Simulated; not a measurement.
`C#CC(C)[SiH3]` → `C#CC[SiH3]` + `[CH2]` (triplet) at 700 K and 1 bar (formal loss of a carbene).

Gas-phase electronic energies from the program, PBE0-D4/def2-TZVP geometries. CCSD(T)/CBS adds triple-zeta CCSD(T) − MP2 to the extrapolated MP2 energy (def2 sets, frozen cores). This one scheme is used for every species. Triplets are unrestricted, without spin–orbit coupling.

```json
{"species": "`C#CC(C)[SiH3]`", "CCSD(T)/CBS energy (Eh)": "-446.03382", "H − E (kJ/mol)": "348.3", "S (J/(mol·K))": "475.8"}
{"species": "`C#CC[SiH3]`", "CCSD(T)/CBS energy (Eh)": "-406.77430", "H − E (kJ/mol)": "256.5", "S (J/(mol·K))": "417.9"}
{"species": "`[CH2]` (triplet)", "CCSD(T)/CBS energy (Eh)": "-39.09499", "H − E (kJ/mol)": "70.4", "S (J/(mol·K))": "226.8"}
```

H − E and S are ideal-gas, rigid-rotor, harmonic terms from PBE0-D4/def2-TZVP, for one conformer and one mirror image of each species, with the whole ground term of open shells counted as degenerate. 1 Eh = 2625.50 kJ/mol, R = 8.31446 J/(mol·K).

Problem. By hand: ΔE, ΔH, ΔS and ΔG.

Solution. ΔE = (-406.77430) + (-39.09499) − (-446.03382) = 0.16453 Eh = 432.0 kJ/mol. Δ(H − E) = 256.5 + 70.4 − 348.3 = -21.4, so ΔH = 410.6 kJ/mol. ΔS = 417.9 + 226.8 − 475.8 = 168.9 J/(mol·K). ΔG = 410.6 − 700 × (168.9)/1000 = 292.4 kJ/mol.

Problem. By hand: the equilibrium constant, and the temperature at which ΔG would vanish if ΔH and ΔS stayed fixed.

Solution. log₁₀ K = −ΔG/(RT ln 10) = -21.8. ΔG = 0 at ΔH/ΔS = 2431 K.

The number of gas molecules changes by +1, which sets the sign of ΔS. A doubt of 5 kJ/mol in ΔE shifts log₁₀ K by 0.4 here. Other conformers and mirror images would add mixing entropy, several J/(mol·K) or more a flexible species. A triplet takes part, so the spin changes. These are equilibria of isolated gas molecules and say nothing of rates. Largest T1 diagnostic: 0.012 (customary marks: 0.02 for closed shells, 0.045 for open ones).

Wall-clock times of runs on species here (3 to 13 atoms): PBE0-D4/def2-TZVP relaxation (3 runs), 2.4 to 26 s each; PBE0-D4/def2-TZVP vibrational analysis (3 runs), 1.9 s to 3.6 min each. They ran on 2 to 4 threads of various AMD EPYC and Arm Neoverse processors. The hosts were shared, and the program was a development build.
